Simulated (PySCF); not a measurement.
Species: C6H11NO.
Bonds: C1–C2, C2–C3, C2–C4 (double), C4–C5, C5–N6, N6–C7, C7–O8 (double). Hydrogens: H9, H10, H11 on C1; H12, H13, H14 on C3; H15 on C4; H16, H17 on C5; H18 on N6; H19 on C7.

A PySCF run (density fitting, gas phase, GFN2-xTB geometry) gave HOMO -9.50 eV, LUMO 4.36 eV, dipole 4.56 D.

Question: Which of these levels was it?
A. HF/def2-SVP
B. BLYP/3-21G
C. PBE0/def2-SVPD
D. WP04/pcSseg-0
E. PBE0/pcSseg-1

Answer: A. It is HF/def2-SVP. All candidates on this geometry:

| level and settings | kind | basis functions | SCF cycles | E (Eh) | HOMO (eV) | LUMO (eV) | dipole (D) |
| --- | --- | --- | --- | --- | --- | --- | --- |
| BLYP/3-21G | GGA | 94 | 16 | -363.0524 | -4.87 | 0.00 | 3.95 |
| WP04/pcSseg-0 | global hybrid fitted to proton shifts | 94 | 16 | -373.1145 | -8.14 | -1.82 | 4.56 |
| PBE0/def2-SVPD | global hybrid | 251 | 14 | -364.5623 | -7.03 | 0.16 | 4.52 |
| PBE0/pcSseg-1 | global hybrid | 191 | 15 | -364.7613 | -6.96 | 0.28 | 4.45 |
| HF/def2-SVP, grid level 1 | Hartree–Fock | 167 | 12 | -362.6509 | -9.50 | 4.36 | 4.56 |

The nearest other candidate, by the summed differences of HOMO and LUMO, is PBE0/pcSseg-1: its HOMO differs by +2.54 eV and its LUMO by -4.08 eV. Cycle counts include a coarse-grid stage where the run had one. WP04 was designed for NMR shieldings or shifts; total energies of different functionals aren't comparable. At HF/def2-SVP the closed-shell solution lies near or past a triplet instability.

Shape of the structure used: `[CH3:1][C:2]([CH3:3])=[CH:4][CH2:5][NH:6][CH:7]=[O:8]`: C2–C4–C5–N6 -112°, C4–C5–N6–C7 -116°, C5–N6–C7–O8 -3°.

Wall times with 19 atoms in the input: BLYP/3-21G indirect spin-spin coupling, 28 s; WP04/pcSseg-0 indirect spin-spin coupling, 32 s; HF/def2-SVP indirect spin-spin coupling, 49 s; PBE0/pcSseg-1 NMR shielding, 69 s; TDDFT PBE0/def2-SVPD, 1.8 min. They ran on one thread of Arm Neoverse N1. Each time covers all that its run computed. The hosts were shared with other jobs.
